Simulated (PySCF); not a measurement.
## Correlation energy of Ra⁷⁴⁺ (radium, charge +74)

[Ne] 3s2 3p2, high-spin 3P determinant. Calculation: PySCF 2.14, in an even-tempered Gaussian basis (17 s from 25 bohr⁻², ratio 2.5; 12 p from 32 bohr⁻², ratio 2.5; 4 d from 120 bohr⁻², ratio 2.7; 4 f from 180 bohr⁻², ratio 2.7); the spin-free X2C one-electron Hamiltonian (Gaussian nucleus). Frozen: 1s2; 12 electrons correlated; the 17 highest virtual orbitals of each spin left out.

MP2 pair energies summed by pair of shells (mhartree):

```json
{"pair": "2p-2p", "energy": "-222.15", "share (%)": "40.1"}
{"pair": "3s-3p", "energy": "-74.89", "share (%)": "13.5"}
{"pair": "2s-2p", "energy": "-68.28", "share (%)": "12.3"}
{"pair": "2p-3s", "energy": "-57.20", "share (%)": "10.3"}
{"pair": "2p-3p", "energy": "-53.90", "share (%)": "9.7"}
{"pair": "3s-3s", "energy": "-35.94", "share (%)": "6.5"}
{"pair": "2s-2s", "energy": "-12.80", "share (%)": "2.3"}
{"pair": "3p-3p", "energy": "-10.39", "share (%)": "1.9"}
{"pair": "2s-3p", "energy": "-9.43", "share (%)": "1.7"}
{"pair": "2s-3s", "energy": "-9.42", "share (%)": "1.7"}
```

Total MP2 correlation energy: -554.39 mhartree.

At this charge the one-electron X2C treatment keeps the bare 1/r₁₂, with no two-electron picture change or Breit term. The effect here is smaller than on the frozen 1s shell; and a scalar Hamiltonian misses the large spin-orbit splitting of the p shells, which matters for ns² → np² pairs.

Spin-orbit coupling is strong in this species, so the high-spin LS determinant is a model state.
